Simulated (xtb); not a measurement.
xtb input (GFN2-xTB):

```bash
xtb mol.xyz --gfn 2 --ohess tight --chrg 0 --uhf 2
```
mol.xyz:
```
3

F     -1.22245014     0.08990106    -0.02451628
B      0.04357524    -0.01522022    -0.03028493
O      1.18764670    -0.08644401    -0.01514710
```

End of the output:

```
    mode    ω/cm⁻¹     T·S(HO)/kcal·mol⁻¹    T·S(FR)/kcal·mol⁻¹   T·S(vib)
   ------------------------------------------------------------------------
   ------------------------------------------------------------------------

   temp. (K)  partition function   enthalpy   heat capacity  entropy
                                   cal/mol     cal/K/mol   cal/K/mol   J/K/mol
 298.15  VIB   1.15                  212.570      2.065      0.987
         ROT  0.753E+04              888.752      2.981     20.721
         INT  0.865E+04             1101.322      5.046     21.708
Note: The following floating-point exceptions are signalling: IEEE_UNDERFLOW_FLAG IEEE_DENORMAL
normal termination of xtb
         TR   0.300E+27             1481.254      4.968     37.374
         TOT                        2582.5763    10.0138    59.0820   247.1991

       T/K    H(0)-H(T)+PV         H(T)/Eh          T*S/Eh         G(T)/Eh
   ------------------------------------------------------------------------
    298.15    0.411560E-02    0.102729E-01    0.280718E-01   -0.177989E-01
   ------------------------------------------------------------------------

         :::::::::::::::::::::::::::::::::::::::::::::::::::::
         ::                  THERMODYNAMIC                  ::
         :::::::::::::::::::::::::::::::::::::::::::::::::::::
         :: total free energy          -9.915537793883 Eh   ::
         ::.................................................::
         :: total energy               -9.897738922531 Eh   ::
         :: zero point energy           0.006157299434 Eh   ::
         :: G(RRHO) w/o ZPVE           -0.023956170786 Eh   ::
         :: G(RRHO) contrib.           -0.017798871352 Eh   ::
         :::::::::::::::::::::::::::::::::::::::::::::::::::::

optimized geometry written to: xtbopt.xyz

           -------------------------------------------------
          | TOTAL ENERGY               -9.897738922531 Eh   |
          | TOTAL ENTHALPY             -9.887466025801 Eh   |
          | TOTAL FREE ENERGY          -9.915537793883 Eh   |
          | GRADIENT NORM               0.000024704277 Eh/α |
          | HOMO-LUMO GAP               3.450975954231 eV   |
           -------------------------------------------------

------------------------------------------------------------------------
------------------------------------------------------------------------
 total:
 SCF:
 ANC optimizer:
 analytical hessian:
```
